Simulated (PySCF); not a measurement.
**Reading a saddle point**

A first-order saddle point of CH5BFN, closed shell, PBE0-D4/def2-TZVP, with one imaginary mode of 1631i cm⁻¹:

```
9
angstrom
B -0.2199 0.3934 0.5338
N 1.1935 0.0553 -0.0247
C -1.1939 -0.1999 -0.3765
H 0.2548 -0.7716 -0.3319
F -0.2939 0.7918 1.8058
H 1.6267 0.6713 -0.6992
H 1.8683 -0.2914 0.6425
H -1.0165 -0.2297 -1.4504
H -2.2192 -0.4192 -0.0993
```

Computed with PySCF 2.14 with density fitting (its default auxiliary sets; JK sets also for MP2 and CCSD(T)) (basis: def2-TZVPP and def2-QZVPP); correlated methods freeze the cores. Extrapolation: Hartree–Fock as exp(−7.88 √X), correlation as X^−2.97.

(1) Which contacts change along the imaginary mode, and what lies on either side? (Judge from chemistry; the calculation decides.)

(2) Which side is lower, and how far does the saddle lie above each? (An estimate is asked for; the value comes from the calculation.)

No T1 diagnostic of these runs exceeds 0.013.

Results:

(1) Computed: The step is CH₅BFN ([CH3][B]([NH2])[F]) → CH₂BF ([CH2][B][F]) + NH₃ (still joined by a long B–N bond), with the molecules in contact on both sides. Shortening one way: N2–H4; lengthening the same way: B1–N2, C3–H4.
```json
{"pair": "N2–H4", "one side (Å)": "3.33", "saddle (Å)": "1.29", "other side (Å)": "1.02"}
{"pair": "B1–N2", "one side (Å)": "1.40", "saddle (Å)": "1.56", "other side (Å)": "1.60"}
{"pair": "C3–H4", "one side (Å)": "1.09", "saddle (Å)": "1.56", "other side (Å)": "2.60"}
```

(2) By the calculation: The side with B1–N2, C3–H4 short is lower by 2.352 eV; the saddle lies 3.551 eV above it and 1.200 eV above the other (CCSD(T) at an estimated basis limit (MP2 extrapolated from triple and quadruple zeta, plus CCSD(T) − MP2 in triple zeta); electronic energies).

Labels in which every atom is bracketed show which atoms are joined, not bond orders.

For scale, one of the runs: CCSD(T)/def2-TZVPP, 194 basis functions, launched by `OMP_NUM_THREADS=4 python run.py`. The run took 4.1 min on 4 CPU threads of a Oxide Virtual Turin-like (shared host), with 2.5 GiB of host memory at its peak.
